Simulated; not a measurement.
Reactions of `N=CCS`.

Program: an electronic-structure code. Geometries: PBE0-D4/def2-TZVP. ΔE: electronic, gas phase. CCSD(T)/CBS adds triple-zeta CCSD(T) − MP2 to the extrapolated MP2 energy (def2 sets, frozen cores). This one scheme is used for every species. DFT in def2-TZVPP. Each species was taken in one conformer, which may not be the lowest.

```csv
reaction,CCSD(T)/CBS(def2) (kJ/mol)
`N=CCS` + NH₃ → `N=CCN` + H₂S,19
`N=CCS` + `[SiH3]CS` → `[SiH3]CSCS` + `C=N`,?
`N=CCS` + `CNC=O` → `CN(C=N)C=O` + CH₃SH,-18
`N=CCS` + HCl → `N=CCCl` + H₂S,?
`N=CCS` + `N=CBO` → `OB/C=N/CS` + `C=N`,40
`N=CCS` + `CC(O)F` → `CC(F)OC=N` + CH₃SH,-5
```

Problem. Fill in the missing values. (An estimate is asked.)

Solution. Computed: `N=CCS` + `[SiH3]CS` → `[SiH3]CSCS` + `C=N`: +27.4 kJ/mol; `N=CCS` + HCl → `N=CCCl` + H₂S: +11.8 kJ/mol.

Largest T1 diagnostic: 0.015, for `CN(C=N)C=O`.

Wall times of runs on species here: PBE0-D4/def2-TZVP vibrational analysis (13 runs), 1.5 s to 3.9 min each. They ran on 2 to 4 threads of various AMD EPYC, Arm Neoverse and Intel Xeon processors (where recorded). Some shared hosts; development build.
